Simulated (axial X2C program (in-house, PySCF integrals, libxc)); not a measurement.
# A run on VAt⁻ that gave no curve

A calculation with an in-house relativistic program for diatomic molecules was to scan the bond of VAt⁻, spin-free and two-component.

The run was started with this input:
```json
{"zs": [85, 23], "q": -1, "bas": ["dyall-acv3z", "dyall-acv3z"], "levels": ["PBE0", "HF", "B97-3"], "cc": true, "r0": 2.81, "thr": -1.0, "nmax": 90, "npts": 10, "nst": 2, "ntry": 6}
```
```bash
python so2c.py task.json out
```

Keys: zs atomic numbers; q charge; bas basis sets; levels methods; cc coupled cluster on or off; r0 starting distance in Å; thr threshold in hartree for freezing inner shells (an s shell follows its p shell); nmax most natural virtual spinors; npts points on the curve; nst determinants followed; ntry starts of the search. HF also brings MP2.

Outcome:

No determinant converged under both Hamiltonians within the starts and the time share of the PBE0 search, so no state could be followed. This does not show that the molecule is unbound.
